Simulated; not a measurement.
Consider the ligand exchange at the Si–C bond: `NC(F)([SiH3])[SiH3]` + `[NH2][SbH2]` → `[SiH3][NH][SbH2]` + `NC(F)[SiH3]`.

Program: an electronic-structure code. Geometries: PBE0-D4/def2-TZVP. ΔE: electronic, gas phase. CCSD(T)/CBS adds triple-zeta CCSD(T) − MP2 to the extrapolated MP2 energy (def2 sets, frozen cores). def2 core potentials past Kr. For Sb outer-core shells are correlated without core-valence functions, which leaves a few kJ/mol of doubt a bond. Each species was taken in one conformer, which may not be the lowest.

`NC(F)([SiH3])[SiH3]`:

Z-matrix (Å, degrees):
```
C
F 1 1.447
Si 1 1.905 2 105.3
N 1 1.404 2 112.1 3 -119.7
Si 1 1.905 2 105.3 3 120.5
H 3 1.485 1 109.7 2 169.1
H 3 1.483 1 109.8 2 48.4
H 3 1.488 1 107.6 2 -71.6
H 4 1.012 1 114.6 2 64.5
H 4 1.012 1 114.6 2 -64.5
H 5 1.485 1 109.7 2 -169.1
H 5 1.488 1 107.6 2 71.6
H 5 1.483 1 109.8 2 -48.3
```

`[NH2][SbH2]`:

```xyz
6

N    -0.992   -0.315    0.167
Sb    0.474    1.061   -0.152
H    -0.663   -1.272    0.175
H    -1.472   -0.141    1.040
H     1.821    0.196    0.488
H     0.832    0.471   -1.717
```

`[SiH3][NH][SbH2]`:

```xyz
9

Si   -0.051    1.201   -0.218
N     0.371   -0.077    0.853
Sb    0.152   -2.060    0.490
H     0.781    1.246   -1.456
H     0.107    2.499    0.494
H    -1.463    1.020   -0.645
H     1.047    0.114    1.576
H     0.564   -2.002   -1.179
H    -1.508   -1.941    0.085
```

`NC(F)[SiH3]`:

Z-matrix (Å, degrees):
```
C
F 1 1.424
Si 1 1.905 2 107.5
N 1 1.404 2 112.9 3 -123.3
H 1 1.095 2 104.9 3 118.2
H 3 1.484 1 110.0 2 45.0
H 3 1.488 1 108.0 2 -75.0
H 3 1.485 1 109.4 2 165.8
H 4 1.010 1 113.5 2 64.1
H 4 1.011 1 113.8 2 -62.9
```

| species | HF/def2-TZVPP energy (Eh) |
| --- | --- |
| `NC(F)([SiH3])[SiH3]` | -774.35871 |
| `[NH2][SbH2]` | -296.04462 |
| `[SiH3][NH][SbH2]` | -586.17771 |
| `NC(F)[SiH3]` | -484.26265 |

(1) Work out ΔE.

Largest T1 diagnostic among the species: 0.013.

Results:

(1) ΔE = (-586.17771) + (-484.26265) − (-774.35871) − (-296.04462) = -0.03703 Eh = -23.2 kcal/mol. CCSD(T)/CBS gives -18.5 kcal/mol.

From PBE to PBE0 (25 % exact exchange), in def2-TZVPP and without D4, ΔE moves by −1.9 kcal/mol. The D4 term adds +0.7 kcal/mol with B3LYP and +0.4 kcal/mol with PBE0; it sums over pairs of atoms, weighted by their polarisabilities, and B3LYP, whose exchange is more repulsive, gets the larger term. In def2-TZVPP, CCSD(T) changes the Hartree–Fock value by +4.7 kcal/mol (the triples alone add +0.9 kcal/mol) and MP2 changes it by +3.8 kcal/mol.

B3LYP here is the variant with VWN-RPA as its local correlation; programs differ in this.

Wall-clock times of runs on species here (6 to 13 atoms): PBE0-D4/def2-TZVPP single point (4 runs), 1.1 to 4.2 s each on 2 to 4 threads; PBE0-D4/def2-TZVP relaxation (4 runs), 15 to 44 s each on 2 to 4 threads; CCSD(T)/def2-TZVPP single point (4 runs), 15 s to 2.4 min each on 2 to 4 threads; PBE0-D4/def2-TZVP vibrational analysis (3 runs), 32 s to 2.7 min each on 2 threads. They ran on various Arm Neoverse and Intel Xeon processors. The hosts were shared, so the times are rough. The program was a development build.
